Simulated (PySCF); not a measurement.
Structure with atom numbers: `[CH2:1]=[CH:2][AlH2-:3][O+:4]([CH3:5])[CH3:6]`. Hydrogens are named by the atom that carries them. Ha(C1) is cis to Al3; Hb(C1) is trans to Al3.

Geometry: PBE0-D3(BJ)/def2-SVP; GIAO shifts from PySCF 2.14.0 with density-fitted response routines, gas phase, non-relativistic, averaged over equivalent atoms.

At PBE0/6-31G* (110 basis functions, 11 s wall time on 1 thread of an Arm Neoverse V1, shared host):
```json
{"atoms": "C2", "δ (ppm)": "139.6"}
{"atoms": "C1", "δ (ppm)": "136.0"}
{"atoms": "C5/C6", "δ (ppm)": "57.7"}
{"atoms": "Al3", "δ (ppm)": "88.1"}
{"atoms": "O4", "δ (ppm)": "-8.0"}
{"atoms": "H(C2)", "δ (ppm)": "6.57"}
{"atoms": "Hb(C1)", "δ (ppm)": "6.36"}
{"atoms": "Ha(C1)", "δ (ppm)": "6.24"}
{"atoms": "H(Al3)", "δ (ppm)": "4.74"}
{"atoms": "H(C5)/H(C6)", "δ (ppm)": "3.45"}
```

Referencing at the same level of theory: TMS for 13C (σ = 194.14 ppm), 1H (σ = 31.96 ppm); AlH4- for 27Al (σ = 535.77 ppm); 17O (σ = 324.18 ppm) vs H2O.

**Question.** Estimate the result of repeating the calculation with LC-wPBE/pcSseg-1.

**Answer.** 
```json
{"atoms": "C2", "δ at LC-wPBE/pcSseg-1": "161.7", "change": "+22.1"}
{"atoms": "C1", "δ at LC-wPBE/pcSseg-1": "154.0", "change": "+18.0"}
{"atoms": "C5/C6", "δ at LC-wPBE/pcSseg-1": "61.4", "change": "+3.7"}
{"atoms": "Al3", "δ at LC-wPBE/pcSseg-1": "85.2", "change": "-2.9"}
{"atoms": "O4", "δ at LC-wPBE/pcSseg-1": "-6.8", "change": "+1.2"}
{"atoms": "H(C2)", "δ at LC-wPBE/pcSseg-1": "6.85", "change": "+0.28"}
{"atoms": "Hb(C1)", "δ at LC-wPBE/pcSseg-1": "6.66", "change": "+0.30"}
{"atoms": "Ha(C1)", "δ at LC-wPBE/pcSseg-1": "6.41", "change": "+0.17"}
{"atoms": "H(Al3)", "δ at LC-wPBE/pcSseg-1": "4.01", "change": "-0.73"}
{"atoms": "H(C5)/H(C6)", "δ at LC-wPBE/pcSseg-1": "3.54", "change": "+0.09"}
```

Scale: TMS for 13C (σ = 188.56 ppm) and 1H (σ = 31.33 ppm); AlH4- for 27Al (σ = 489.55 ppm); H2O for 17O (σ = 338.72 ppm) (reference shieldings calculated alike).

The largest change is at C2 (alkene CH). Cost: 164 basis functions, 36 s wall time on 1 thread of an Arm Neoverse V1, shared host. The order of the carbon signals is the same at both levels.

Experimental scales use liquid or dissolved standards, which lie at an offset from isolated H2O (liquid H2O: subtract about 36 ppm).
